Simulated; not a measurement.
Reactions of `B[SiH2][CH2][GeH3]`.

Gas-phase electronic energies from the program, PBE0-D4/def2-TZVP geometries. CBS: MP2 limit from def2 TZ/QZ plus the TZ coupled-cluster correction, frozen cores. For Ge outer-core shells are correlated without core-valence functions, which leaves a few kJ/mol of doubt a bond. Scalar relativity is left out up to krypton. Each species was taken in one conformer, which may not be the lowest.

**Question.** Order these by ΔE at CCSD(T)/CBS, lowest first. (Best estimate.)
A. `B[SiH2][CH2][GeH3]` + `CN[SiH2]F` → `C[N]([GeH3])[SiH2]F` + `B[SiH2]C`
B. `B[SiH2][CH2][GeH3]` + `[CH3][Ge]([F])([F])[AlH2]` → `[BH2][Ge]([F])([F])[AlH2]` + `C[SiH2][CH2][GeH3]`
C. `B[SiH2][CH2][GeH3]` + `O[Si](F)(Cl)Cl` → `F[Si](Cl)(Cl)[O][GeH3]` + `B[SiH2]C`
D. `B[SiH2][CH2][GeH3]` + `BN(C)CC` → `BN(B)CC` + `C[SiH2][CH2][GeH3]`
E. `B[SiH2][CH2][GeH3]` + `F[CH]1[NH][AlH]1` → `B[SiH2][CH]1[NH][AlH]1` + `F[CH2][GeH3]`
F. `B[SiH2][CH2][GeH3]` + `NCBCl` → `N[SiH2][CH2][GeH3]` + `BCBCl`
G. `B[SiH2][CH2][GeH3]` + `C[SiH](F)Cl` → `B[SiH2][SiH](C)F` + `Cl[CH2][GeH3]`
H. `B[SiH2][CH2][GeH3]` + `[OH][GeH2][GeH3]` → `[OH][GeH]([GeH3])[GeH3]` + `B[SiH2]C`

**Answer.** D (-197.0 kJ/mol), F (-177.9 kJ/mol), C (-51.9 kJ/mol), H (-41.8 kJ/mol), A (-16.0 kJ/mol), B (-6.9 kJ/mol), E (+62.8 kJ/mol), G (+186.0 kJ/mol).

Largest T1 diagnostic: 0.015, for `B[SiH2][CH]1[NH][AlH]1`.

Wall times of runs on species here: PBE0-D4/def2-TZVP vibrational analysis (17 runs), 34 s to 17 min each. They ran on 2 to 4 threads of various AMD EPYC, Arm Neoverse and Intel Xeon processors (where recorded), plus one NVIDIA H100 GPU for 2 of the runs. Some shared hosts and GPUs; development build.
